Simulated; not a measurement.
Bi VII, 77 electrons, occupied as [Kr] 4d10 4f14 5p6 5d9 5f2 (not the ground configuration). All-electron calculation, scalar-relativistic Kohn-Sham, r2SCAN, spin-polarised, spherical densities, finite nucleus; open shells are filled with parallel spins first (spin-orbit coupling, left out, can overturn this in heavy ions); meta-GGA in the generalised Kohn-Sham scheme; Fermi nuclear charge, rms radius 5.5211 fm. Program: a radial shooting solver on a logarithmic mesh with Libxc functionals.

Normalised radial functions P(r) = r R(r), r in bohr:

```
   r/bohr * 5d up, o 5f down (the largest magnitude, 1.07, reaches the edge; | marks zero, & curves that meet)
 0.000816                             &
 0.001088                             &
 0.001463                             &
 0.001952                             &
 0.002624                             &
   0.0035                             &
 0.004705                             &
 0.006326                             &
 0.008437                             &
  0.01134                             &
  0.01513                             &
  0.02034                             o*
  0.02713                             o *
  0.03648                             o  *
  0.04904                             o    *
  0.06541                             |o      *
  0.08794                             | o       *
   0.1173                             |  o     *
   0.1577                             |   *o
   0.2103                        *    |       o
   0.2828                *            |        o
   0.3802                 *           |      o
   0.5071                             * o
   0.6817                       o     |                *
   0.9093                o            |                          *
    1.222          o                  |                        *
     1.63         o                   |              *
    2.192             o               |     *
    2.947                    o        |*
    3.931                         o   *
    5.285                            o*
```

5d up: eigenvalue -111.14 eV, 2 radial nodes at r = 0.180, 0.508 bohr, <r> = 1.12 bohr, 90 % of the charge inside 1.63 bohr. 5f down (empty): eigenvalue -44.234 eV, 1 radial node at r = 0.556 bohr, <r> = 1.81 bohr, 90 % of the charge inside 2.77 bohr.

Timing: the run behind this needed 0.29 s of wall time on one thread (processor not recorded).
